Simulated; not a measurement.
AlH2(iPr) (C₃H₉Al), relaxed as a singlet with RKS r2SCAN-D4/def2-SVP, starting from the GFN2-xTB geometry. Force threshold 0.02 eV/Å.

Start:

```xyz
13

Al    0.512    1.193    1.349
H     1.732    0.960    2.277
H    -0.559    2.191    1.863
C     0.235    0.199   -0.382
C    -1.280    0.189   -0.649
C     0.802   -1.227   -0.292
H     0.710    0.673   -1.259
H    -1.676    1.207   -0.608
H    -1.797   -0.395    0.114
H    -1.519   -0.234   -1.625
H     0.696   -1.762   -1.237
H     1.861   -1.198   -0.032
H     0.285   -1.796    0.482
```

| step | energy (eV) | largest force component (eV/Å) | SCF passes |
| --- | --- | --- | --- |
| 1 | -9846.8023 | 0.917 | 26 |
| 2 | -9846.9082 | 0.287 | 27 |
| 3 | -9846.9230 | 0.169 | 28 |
| 4 | -9846.9268 | 0.119 | 29 |
| 5 | -9846.9290 | 0.025 | 29 |
| 6 (rejected) | -9846.9258 | 0.151 | 29 |
| 7 | -9846.9294 | 0.007 | 29 |

Force components are those of the run's own axes.

End:

| atom | x (Å) | y (Å) | z (Å) |
| --- | --- | --- | --- |
| Al1 | 0.5293 | 1.2023 | 1.3867 |
| H2 | 1.8723 | 0.9420 | 2.2074 |
| H3 | -0.4830 | 2.3327 | 1.8786 |
| C4 | 0.1692 | 0.1842 | -0.2676 |
| C5 | -1.3099 | 0.1556 | -0.6780 |
| C6 | 0.7881 | -1.2214 | -0.2791 |
| H7 | 0.7115 | 0.7848 | -1.0346 |
| H8 | -1.7508 | 1.1645 | -0.7323 |
| H9 | -1.9183 | -0.4249 | 0.0379 |
| H10 | -1.4472 | -0.3188 | -1.6675 |
| H11 | 0.6720 | -1.7070 | -1.2660 |
| H12 | 1.8649 | -1.2090 | -0.0430 |
| H13 | 0.3019 | -1.8852 | 0.4576 |

By distances, no bond broke or formed. The bond that changes most is Al1–H2, from 1.55 to 1.60 Å (atoms count from 1).

No frequencies were taken in this run, so the end may be a saddle point.

Hardware: 4 threads of Intel Xeon 6975P-C on a shared host. Wall time 7 s.
